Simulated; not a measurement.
Reaction (redistribution): `O[Si]1(F)C[Se]1` + `N[SiH](F)Br` → `F[SiH]1C[Se]1` + `N[Si](O)(F)Br`

Calculated with an electronic-structure code (gas phase, PBE0-D4/def2-TZVP geometries, no zero-point term in ΔE). CCSD(T)/CBS is the MP2 limit (def2-TZVPP, def2-QZVPP) plus CCSD(T) − MP2 in def2-TZVPP, frozen cores. For Br, Se outer-core shells are correlated without core-valence functions, which leaves a few kJ/mol of doubt a bond. Scalar relativity is left out up to krypton. Each species was taken in one conformer, which may not be the lowest.

`O[Si]1(F)C[Se]1`:

```xyz
8

O    -0.391    1.726    0.472
Si   -0.231    0.114    0.492
F     0.060   -0.337    1.987
C     0.624   -0.700   -0.876
Se   -1.378   -1.239   -0.802
H    -0.792    2.160    1.227
H     0.848   -0.162   -1.792
H     1.260   -1.563   -0.708
```

`N[SiH](F)Br`:

Cartesian coordinates in Å:
```
N -0.714 -0.407 0.702
Si 0.506 0.151 -0.319
F 0.630 -0.641 -1.697
Br 0.038 2.236 -0.865
H -1.677 -0.143 0.586
H -0.601 -1.240 1.255
H 1.819 0.044 0.337
```

`F[SiH]1C[Se]1`:

```xyz
7

F     2.089   -0.099   -0.508
Si    0.621   -0.599   -0.157
C    -0.701    0.645   -0.002
Se   -0.256   -0.186    1.816
H     0.420   -1.894   -0.828
H    -0.451    1.701   -0.020
H    -1.722    0.432   -0.302
```

`N[Si](O)(F)Br`:

```xyz
8

N     0.924   -0.478    0.642
Si   -0.367    0.360   -0.060
O    -0.975   -0.441   -1.332
F    -1.431    0.548    1.102
Br    0.079    2.375   -0.830
H     1.733   -0.707    0.087
H     1.178   -0.280    1.597
H    -1.140   -1.378   -1.205
```

| level | ΔE (kcal/mol) |
| --- | --- |
| MP2/def2-TZVPP | -3.1 |
| MP2/def2-QZVPP | -3.2 |
| SCS-MP2/def2-QZVPP | -3.0 |
| HF/CBS(def2) | -2.9 |

Q: What does CCSD(T)/CBS give? (Best estimate.)

A: the program gave: -3.3 kcal/mol. The listed levels differ from it by 0.2, 0.1, 0.3, 0.4 kcal/mol.

Largest T1 diagnostic among the species: 0.011.

CCSD(T)/CBS has its own doubt, a few kJ/mol and more with outer-core shells, so smaller differences from it don't rank the levels.

Wall times of runs on species here (7 to 8 atoms): PBE0-D4/def2-TZVPP single point (4 runs), 3.1 to 4.1 s each on 2 to 4 threads; MP2/def2-QZVPP single point (3 runs), 21 to 23 s each on 2 to 4 threads; PBE0-D4/def2-TZVP relaxation (4 runs), 35 to 77 s each on 2 to 4 threads; CCSD(T)/def2-TZVPP single point (4 runs), 2.3 s to 3.2 min each on 2 to 4 threads, plus one NVIDIA H100 GPU for one of the runs. They ran on AMD EPYC 7R13 or Arm Neoverse V1. The hosts and some GPUs were shared with other jobs. The program was a development build.
